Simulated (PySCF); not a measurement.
Compound: C2H4BNO2.
SMILES with atom numbers: `[CH3:1][O:2][B:3]([OH:4])[C:5]#[N:6]` (hydrogens: H7, H8, H9 on C1; H10 on O4)

Computed by this run: PySCF, PBE0-D3(BJ)/def2-SVP geometry optimisation, gas phase; density fitting, grid level 1; the optimiser is geomeTRIC in internal coordinates, started from a GFN2-xTB structure with every atom displaced at random (about 0.01 Å).

Step 0: E = -8385.9534 eV
```
atom  x, y, z in Å  |  force x, y, z in eV/Å
C1      1.6868   -0.3264   -0.0723   -1.037   1.657  -0.364
O2      0.5740    0.5873    0.0404    0.354  -0.231  -0.027
B3     -0.7205    0.2033    0.0635    1.479   0.038   0.002
O4     -1.0304   -1.0991   -0.0126   -1.881  -0.917   0.035
C5     -1.7600    1.3285    0.2057   -0.358   0.086   0.019
N6     -2.5834    2.1311    0.3238   -0.220   0.261   0.018
H7      2.4440    0.0120    0.6318    0.289   0.014   0.235
H8      2.0795   -0.2328   -1.0967    0.051  -0.233   0.072
H9      1.3605   -1.3219    0.1519   -0.093  -1.011   0.088
H10    -1.9999   -1.3028    0.0377    1.417   0.335  -0.077
```

Q: Estimate the geometry and energy of step 1. (The exact step hangs on the optimiser's Hessian estimate; all steps are aligned on step 0, rigid shifts and turns removed.)

A: E = -8386.0029 eV, largest force 0.678 eV/Å
```
atom  x, y, z in Å  |  force x, y, z in eV/Å
C1      1.6889   -0.3066   -0.0707   -0.040  -0.154   0.060
O2      0.6035    0.5843    0.0553    0.156  -0.014   0.047
B3     -0.6681    0.1874    0.0983   -0.309  -0.257   0.014
O4     -1.0800   -1.1139    0.0539    0.327   0.563  -0.190
C5     -1.7760    1.2888    0.2157    0.141   0.011   0.003
N6     -2.6494    2.0405    0.3278   -0.084   0.088  -0.026
H7      2.5002    0.0458    0.5826   -0.019  -0.041  -0.002
H8      2.0503   -0.2967   -1.1099    0.010  -0.012  -0.016
H9      1.4114   -1.3411    0.2036    0.046   0.174  -0.039
H10    -2.0305   -1.1096   -0.0833   -0.227  -0.357   0.147
```

The energy changes by -0.0495 eV. The first-order estimate −F·Δx gives -0.2877 eV and the mean of the old and new forces, exact on a quadratic surface, -0.0758 eV. The step makes an angle of 76° with the force vector and moves no atom by more than 0.230 Å.

The cost below is that of the whole optimisation. The run took 35 s on Arm Neoverse V2, one thread, no GPU, shared host with 96 logical CPUs at a one-minute load of 42, and the process peaked at 0.42 GiB of memory.
